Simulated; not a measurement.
The gradient vanishes at this geometry of BH2O3.

```xyz
6

O      1.8725     0.0002     0.0000
B      0.4873     0.0001     0.0000
O     -0.1054     1.2426     0.0000
O     -0.1051    -1.2426     0.0000
H     -1.0748     1.2312     0.0000
H     -1.0745    -1.2315     0.0000
```
Charge 0, spin multiplicity 2.

Question: A frequency calculation with PBE/def2-TZVP, unrestricted follows. What does it show?

Answer: First-order saddle, 339i cm⁻¹. Vibrational wavenumbers (cm⁻¹): 339i, 239, 372, 414, 625, 845 (the lowest ones). The lowest imaginary mode moves mainly H6, H5. Stepping along it and relaxing lowers the energy by 0.62 kcal/mol: the bonds are kept (that point against this one: another conformation, H–O–B–O torsions 27/153° against 0/180°), and the point group is then C2 (minimum). Another start of this set ends 6.71 kcal/mol lower than the final point (same bonds; that end against this one: another conformation, H–O–B–O torsions 0/180° against 27/153°; C2v). That end is planar too, but both H atoms point towards the terminal O, whereas in the saddle both point away from it. At the final point <S²> = 0.75.
